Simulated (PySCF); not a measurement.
C$_{4}$H$_{3}$O (SMILES [c]1ccco1), doublet, at a GFN2-xTB geometry. Base run: M062X/3-21G (PySCF).

Here is a job for PySCF.
```python
from pyscf import gto, scf, dft

mol = gto.M(
    atom='''
O    -0.00407297    0.07202035    1.17779240
C     0.01523432    1.11149462    0.36439717
C    -0.01720427   -1.02440881    0.38574577
C     0.01590251    0.77672463   -0.94435828
C    -0.00581900   -0.65162965   -0.92354072
H    -0.03380726   -1.98146239    0.86699691
H     0.02937772    1.41963845   -1.79726451
H    -0.01166803   -1.28742368   -1.78553519
''',
    basis='3-21g',
    spin=1,
    verbose=4,
    symmetry=True,
)

mf = dft.UKS(mol)
mf.xc = 'm062x'
mf.kernel()
mf.analyze()
```

Each row names what was changed in the base input (with any setting that the change needs).

```tsv
change	ΔE vs base (eV)	point group used	SCF cycles
base	0.00	Cs	14
irrep_nelec = A':(16, 14) A":(2, 3)	9.72	Cs	20
symmetry = off	0.00	C1	14
irrep_nelec = A':(14, 14) A":(4, 3)	6.73	Cs	15
```

Open shells are given as the SCF converged; they aren't shown to be the lowest states, and a large step between rows can be another state.
